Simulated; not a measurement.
Calculated with an electronic-structure code (gas phase, PBE0-D4/def2-TZVP geometries, no zero-point term in ΔE). CCSD(T)/CBS adds triple-zeta CCSD(T) − MP2 to the extrapolated MP2 energy (def2 sets, frozen cores). DFT in def2-TZVPP. For As outer-core shells are correlated without core-valence functions, which leaves a few kJ/mol of doubt a bond. Scalar relativity is left out up to krypton. Each species was taken in one conformer, which may not be the lowest.

Consider the redistribution: `B[AsH2]` + `[SiH3]CBS` → `BCBS` + `[SiH3][AsH2]`.

`B[AsH2]`:

```xyz
6

B     0.157    0.316    0.864
As   -0.117   -0.901   -0.673
H     1.266    0.619    1.181
H    -0.771    0.604    1.556
H    -1.387   -0.327   -1.258
H     0.853   -0.311   -1.670
```

`[SiH3]CBS`:

```xyz
11

Si    0.569    0.013   -1.382
C     0.392   -0.609    0.390
B    -1.013   -0.238    0.921
S    -1.412    1.264    1.793
H     0.563    1.500   -1.401
H     1.850   -0.468   -1.963
H    -0.551   -0.479   -2.228
H     1.216   -0.165    0.957
H     0.534   -1.694    0.344
H    -1.965   -0.932    0.716
H    -0.183    1.808    1.854
```

`BCBS`:

```xyz
10

B    -0.014   -0.845   -1.214
C    -0.746   -0.149   -0.038
B     0.221    1.002    0.397
S     1.297    0.939    1.811
H     0.515   -1.909   -1.067
H     0.074   -0.301   -2.277
H    -1.639    0.357   -0.430
H    -0.997   -0.822    0.783
H     0.329    2.005   -0.242
H     0.959   -0.277    2.277
```

`[SiH3][AsH2]`:

Z-matrix (Å, degrees):
```
Si
As 1 2.365
H 1 1.486 2 113.4
H 1 1.486 2 108.2 3 -121.1
H 1 1.486 2 108.2 3 121.1
H 2 1.523 1 92.0 3 -46.4
H 2 1.523 1 92.0 3 45.8
```

| level | ΔE (kJ/mol) | difference from CCSD(T)/CBS |
| --- | --- | --- |
| LDA (SPW92) | -17.5 | -5.2 |
| B2PLYP | -15.1 | -2.8 |
| PBE-QIDH | -14.5 | -2.2 |
| BHLYP | -16.9 | -4.6 |
| CAM-B3LYP | -16.9 | -4.6 |
| CCSD/def2-SVP | -18.1 | -5.8 |
| CCSD(T)/def2-SVP | -17.7 | -5.4 |
| HF/def2-TZVPP | -14.7 | -2.4 |
| MP2/def2-TZVPP | -10.9 | 1.4 |
| SCS-MP2/def2-TZVPP | -11.6 | 0.7 |
| CCSD(T)/CBS | -12.3 | 0 |

Largest T1 diagnostic among the species: 0.014.

Leaving LDA and LC-ωPBE aside and taking each functional with its dispersion term where it has one, the values, not all of them listed here, spread over 4.1 kJ/mol, from PBE-D4 to PBE-QIDH. At CCSD(T), def2-SVP lies −5.4 kJ/mol from the extrapolated value and def2-TZVPP +0.9 kJ/mol.

CCSD(T)/CBS has its own doubt, a few kJ/mol and more with outer-core shells, so smaller differences from it don't rank the levels.

Wall-clock times of runs on species here (6 to 11 atoms): PBE-D4/def2-TZVPP single point (4 runs), 1.1 to 10 s each; CCSD(T)/def2-SVP single point (4 runs), 0.9 to 13 s each; LC-wPBE/def2-TZVPP single point (4 runs), 1.1 to 12 s each; PBE0-D4/def2-TZVP relaxation (4 runs), 5.5 s to 5.3 min each; CCSD(T)/def2-TZVPP single point (4 runs), 13 s to 7.6 min each; PBE0-D4/def2-TZVP vibrational analysis (4 runs), 31 s to 5.5 min each. They ran on 2 to 4 threads of various Arm Neoverse and Intel Xeon processors. The hosts were shared, so the times are rough. The program was a development build.
